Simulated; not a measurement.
`C[Si](C)(C)[AlH2]` + `[F][AlH][F]` → `C[Si](C)(C)[Al]([F])[F]` + `[AlH3]`  (formal exchange of groups at the Si–Al bond)

Gas-phase electronic energies from the program, PBE0-D4/def2-TZVP geometries. CCSD(T)/CBS adds triple-zeta CCSD(T) − MP2 to the extrapolated MP2 energy (def2 sets, frozen cores). This one scheme is used for every species. Each species was taken in one conformer, which may not be the lowest.

| species | CCSD/CBS(def2) energy (Eh) |
| --- | --- |
| `C[Si](C)(C)[AlH2]` | -651.85636 |
| `[F][AlH][F]` | -442.33604 |
| `C[Si](C)(C)[Al]([F])[F]` | -850.41792 |
| `[AlH3]` | -243.77889 |

(1) Work out ΔE.

Largest T1 diagnostic among the species: 0.013.

Results:

(1) ΔE = (-850.41792) + (-243.77889) − (-651.85636) − (-442.33604) = -0.00441 Eh = -2.8 kcal/mol. CCSD(T)/CBS gives -2.8 kcal/mol.

Leaving LDA and LC-ωPBE aside and taking each functional with its dispersion term where it has one, the values, not all of them listed here, spread over 1.1 kcal/mol, from BLYP-D4 to PBE-QIDH.

Wall times of runs on species here: PBE0-D4/def2-TZVP vibrational analysis (4 runs), 6 s to 5.8 min each. They ran on 2 to 4 threads of AMD EPYC 7R13 or Arm Neoverse V2 (where recorded), plus one NVIDIA H100 GPU for one of the runs. Some shared hosts and GPUs; development build.
